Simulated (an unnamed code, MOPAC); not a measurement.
Si29H24(OH)12 nanodot, groups spread as far apart as possible, neutral singlet in the gas phase. 

Cartesian coordinates (Å):
```xyz
77

Si     0.0400    -0.0772    -0.0540
Si    -1.2986    -1.3688     1.2926
Si    -1.3844     1.1967    -1.3258
Si     1.3398    -1.4462    -1.3842
Si     1.2870     1.2359     1.3548
Si    -2.7813    -2.6739     0.0123
Si    -2.5507    -0.0916    -2.9132
Si    -2.7047    -0.0919     2.6487
Si    -2.8233     2.5347    -0.0344
Si     0.0427    -2.9327    -2.6662
Si    -0.0144    -2.5770     2.8507
Si    -0.1541     2.7201    -2.5795
Si    -0.0322     2.5503     2.7905
Si     2.5813    -2.8781    -0.0083
Si     2.6605     0.0363    -2.6500
Si     2.9035    -0.0055     2.5282
Si     2.5169     2.7705     0.1156
Si    -4.0094    -1.4285    -1.6214
Si    -4.2049     1.3111     1.4528
Si    -1.5431    -4.1482    -1.3554
Si    -1.2742    -1.6757    -4.1617
Si    -1.5239     1.3154     4.1558
Si    -1.5579     3.8335     1.5003
Si     1.3282    -4.0847     1.6229
Si     1.6385    -1.3152     4.0343
Si     1.3449     1.5288    -3.9714
Si     1.2949     4.1730    -1.3703
Si     4.1261    -1.6236     1.2663
Si     3.9415     1.5709    -1.3423
H     -4.6833    -2.4586    -2.4989
H     -5.0900    -0.5879    -0.9974
H     -5.3064     0.5153     0.8108
H     -4.8308     2.2819     2.4268
H     -2.4825    -4.7955    -2.3474
H     -0.8667    -5.2477    -0.5827
H     -2.2836    -2.5755    -4.8359
H     -0.4475    -1.0249    -5.2375
H     -2.4994     2.2826     4.7847
H     -0.8856     0.5126     5.2547
H     -2.5337     4.4778     2.4603
H     -0.8422     4.9530     0.7913
H      0.5524    -5.1992     0.9762
H      2.3653    -4.7173     2.5255
H      1.0325    -0.4489     5.1044
H      2.5213    -2.3362     4.7151
H      0.6179     0.8198    -5.0815
H      2.3198     2.4930    -4.6156
H      0.5858     5.3106    -0.6894
H      2.2772     4.7745    -2.3519
H      4.8039    -2.5210     2.2778
H      5.2023    -1.0131     0.4098
H      5.0495     0.8969    -0.5795
H      4.5890     2.5241    -2.3257
O     -3.8236    -3.4211     1.1234
H     -3.8851    -2.8884     1.9489
O      3.3045     3.5693     1.4502
H      3.9534     4.2612     1.2182
O     -3.6892     3.4931    -1.1358
H     -3.1432     3.6815    -1.9305
O      3.1918    -3.9769    -1.1913
H      3.6344    -4.7688    -0.8326
O     -3.3230     1.0278    -3.9316
H     -2.8457     1.8865    -3.9336
O     -3.4697    -1.4663     3.4229
H     -4.1495    -1.2537     4.0910
O      1.1639    -3.9714    -3.3934
H      1.9461    -4.0979    -2.8043
O     -1.1153    -3.2960     3.9210
H     -1.9712    -2.8089     3.9134
O     -1.4918     3.4894    -3.3894
H     -1.2653     4.1769    -4.0447
O      1.0530     3.5143     3.6715
H      1.8373     3.7352     3.1228
O      3.6810    -0.8996    -3.6338
H      4.2211    -0.3884    -4.2640
O      3.9385     1.1329     3.2466
H      3.8949     1.9936     2.7737
```
Charge 0, multiplicity 1.

All levels are single points at this geometry (PBE-D3(BJ)/def2-SVP); Pople sets use spherical d functions. Orbital energies aren't observables, and empty levels follow the basis.

AM1 in MOPAC gives HOMO (eV) = -9.61.

Task: Estimate the HOMO (eV) from each of these levels: PBE-D3(BJ)/def2-SVP in the unnamed code; PBE0-D3(BJ)/def2-SVP in the unnamed code; PM3 in MOPAC; PM6 in MOPAC; PM7 in MOPAC.

Result: 
```json
[
 {"level": "PBE-D3(BJ)/def2-SVP in the unnamed code", "HOMO (eV)": "-5.50"},
 {"level": "PBE0-D3(BJ)/def2-SVP in the unnamed code", "HOMO (eV)": "-6.62"},
 {"level": "PM3 in MOPAC", "HOMO (eV)": "-8.18"},
 {"level": "PM6 in MOPAC", "HOMO (eV)": "-7.51"},
 {"level": "PM7 in MOPAC", "HOMO (eV)": "-9.75"}
]
```
